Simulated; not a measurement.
Calculated with an electronic-structure code (gas phase, PBE0-D4/def2-TZVP geometries, no zero-point term in ΔE). CCSD(T)/CBS is the MP2 limit (def2-TZVPP, def2-QZVPP) plus CCSD(T) − MP2 in def2-TZVPP, frozen cores. This one scheme is used for every species. Functionals use def2-TZVPP. One conformer a species, not always the lowest.

Reaction (ligand exchange at a B–N bond): `BN[SiH](F)F` + `CN[SiH2]F` → `BN(C)[SiH2]F` + `N[SiH](F)F`

| level | ΔE (kJ/mol) |
| --- | --- |
| PBE0-D4 | -1.8 |
| ωB97M-V | -2.3 |
| PBE | -0.3 |
| r2SCAN | -2.6 |
| PBE0 | -0.3 |
| HF/def2-TZVPP | 4.4 |
| SCS-MP2/def2-TZVPP | -3.5 |
| CCSD(T)/def2-TZVPP | -3.9 |

**Question.** What does CCSD(T)/CBS give? (An estimate is asked.)

**Answer.** The program gave: -4.0 kJ/mol. The listed levels differ from it by 2.2, 1.7, 3.7, 1.4, 3.7, 8.4, 0.5, 0.1 kJ/mol.

Largest T1 diagnostic among the species: 0.012.

In def2-TZVPP, CCSD(T) changes the Hartree–Fock value by −8.3 kJ/mol (the triples alone add −1.4 kJ/mol) and MP2 changes it by −9.8 kJ/mol.

CCSD(T)/CBS has its own doubt, a few kJ/mol and more with outer-core shells, so smaller differences from it don't rank the levels.

Wall-clock times of runs on species here (7 to 12 atoms): PBE0-D4/def2-TZVPP single point (4 runs), 2.7 to 3.2 s each on 2 to 4 threads; PBE0-D4/def2-TZVP vibrational analysis (3 runs), 71 s to 3.2 min each on 2 threads. They ran on various AMD EPYC, Arm Neoverse and Intel Xeon processors. The hosts were shared, and the program was a development build.
